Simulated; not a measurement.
Computed with an electronic-structure code on PBE0-D4/def2-TZVP structures; ΔE is electronic, products minus reactants. CCSD(T)/CBS adds triple-zeta CCSD(T) − MP2 to the extrapolated MP2 energy (def2 sets, frozen cores). This one scheme is used for every species. DFT in def2-TZVPP. For Se outer-core shells are correlated without core-valence functions, which leaves a few kJ/mol of doubt a bond. Scalar relativity is left out up to krypton. One conformer a species, not always the lowest.

`C[SiH](N)CS` + H₂Se → `C[SiH](N)[SeH]` + CH₃SH  (ligand exchange at the Si–C bond)

```json
{"species": "`C[SiH](N)CS`", "PBE0-D4 energy (Eh)": "-823.77762"}
{"species": "H₂Se", "PBE0-D4 energy (Eh)": "-2402.46345"}
{"species": "`C[SiH](N)[SeH]`", "PBE0-D4 energy (Eh)": "-2787.72692"}
{"species": "CH₃SH", "PBE0-D4 energy (Eh)": "-438.53959"}
```

**Question.** Work out ΔE.

**Answer.** ΔE = (-2787.72692) + (-438.53959) − (-823.77762) − (-2402.46345) = -0.02544 Eh = -0.69 eV. CCSD(T)/CBS gives -0.70 eV.

Largest T1 diagnostic among the species: 0.010.

In def2-TZVPP, CCSD(T) changes the Hartree–Fock value by +0.16 eV (the triples alone add +0.02 eV) and MP2 changes it by +0.12 eV. The D4 term adds +0.06 eV with B3LYP and +0.04 eV with PBE0; it sums over pairs of atoms, weighted by their polarisabilities, and B3LYP, whose exchange is more repulsive, gets the larger term.

B3LYP here is the variant with VWN-RPA as its local correlation; programs differ in this.

Wall times of runs on species here (3 to 14 atoms): PBE0-D4/def2-TZVPP single point (4 runs), 0.35 to 3.1 s each; PBE0-D4/def2-TZVP vibrational analysis (2 runs), 4.5 to 7.5 s each; PBE0-D4/def2-TZVP relaxation (4 runs), 2.7 to 34 s each; CCSD(T)/def2-TZVPP single point (4 runs), 1.4 s to 3.2 min each. They ran on 2 to 4 threads of various AMD EPYC, Arm Neoverse and Intel Xeon processors. The hosts were shared, so the times are rough. The program was a development build.
